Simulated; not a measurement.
All-electron atom: Ru V in [Kr] 4d4 (the NIST ground configuration). Method: scalar-relativistic Kohn-Sham, SCAN, spin-polarised, spherical densities, finite nucleus; open shells are filled with parallel spins first (spin-orbit coupling, left out, can overturn this in heavy ions); meta-GGA in the generalised Kohn-Sham scheme; Fermi nuclear charge, rms radius 4.4809 fm; computed with a radial shooting solver on a logarithmic mesh with Libxc functionals.

Local quantities along the radius. ELF = 1/(1 + alpha^2) is the electron localisation function; alpha = (tau - tau_W)/tau_unif compares the Pauli kinetic energy density with that of the uniform gas (summed over spins); r v_xc is r times the local exchange-correlation potential of spin up (hartree bohr, multiplicative part alone); -r V(r) is the screened charge that the Kohn-Sham potential of spin up presents (atomic units); 4 pi r^2 rho is in e/bohr. tau is taken from the large components.

r (bohr)    ELF    alpha   r v_xc  -r V(r)  4 pi r^2 rho
0.00303   0.999  0.02449  -0.1691    43.43         6.698
0.004009  0.999  0.02717  -0.2060    43.23         10.44
0.005263  0.999  0.03142  -0.2500    42.97         15.65
0.006963  0.999  0.03863  -0.3043    42.63         22.91
0.009213  0.997  0.05107  -0.3674    42.18         31.96
0.01219   0.995  0.07404  -0.4380    41.60         41.90
0.01613   0.986   0.1204  -0.5146    40.86         50.71
0.02117   0.954   0.2195  -0.6002    39.97         55.55
0.02801   0.825   0.4607  -0.7463    38.91         54.85
0.03706   0.510   0.9803  -0.5406    37.23         50.08
0.04904   0.312    1.484  -0.6657    35.58         47.75
0.06489   0.424    1.165  -0.4868    33.26         54.29
0.08517   0.684   0.6802   -1.022    31.37         65.94
0.1127    0.765   0.5542   -1.126    28.68         69.08
0.1491    0.551   0.9024  -0.4164    24.96         56.33
0.1973    0.290    1.564   -1.004    22.33         44.85
0.259     0.504   0.9912   -1.038    19.02         49.84
0.3426    0.764   0.5550   -1.464    16.07         53.78
0.4533    0.694   0.6639   -1.386    13.13         36.85
0.5998    0.240    1.781  -0.9157    10.36         17.40
0.7936    0.380    1.278  -0.9204    8.318         13.35
1.042     0.780   0.5316   -1.442    7.158         13.26
1.378     0.721   0.6225   -1.376    5.990         8.077
1.824     0.400    1.225   -1.594    5.742         2.787
2.413     0.091    3.158  -0.4985    4.520        0.5568
3.193     0.008    11.41  -0.2966    4.298       0.05878
4.191     0.000    70.03  -0.1111    4.111      0.002804

On this mesh the ELF has minima near r = 0.049, 0.20, 0.69 bohr, which separate the shells, and maxima near 0.11 (0.77), 0.40 (0.77), 1.2 (0.78).

Self-consistent cycle (total energy in hartree, residual of the potential): 1: -4517.052512, 1e+01; 2: -4524.857123, 6e+00; 3: -4528.077589, 9e-01; 4: -4528.104872, 5e-01; 5: -4528.132914, 3e-02; 6: -4528.132726, 2e-02; 7: -4528.132935, 3e-03; 8: -4528.132935, 8e-04; 9: -4528.132933, 3e-04; 10: -4528.132933, 6e-05; 11: -4528.132933, 4e-05; 12: -4528.132933, 2e-05; 13: -4528.132933, 6e-06; 14: -4528.132933, 3e-06.

The calculation behind this took 0.21 s on one thread of AMD EPYC 7R43. The host was shared with other jobs.
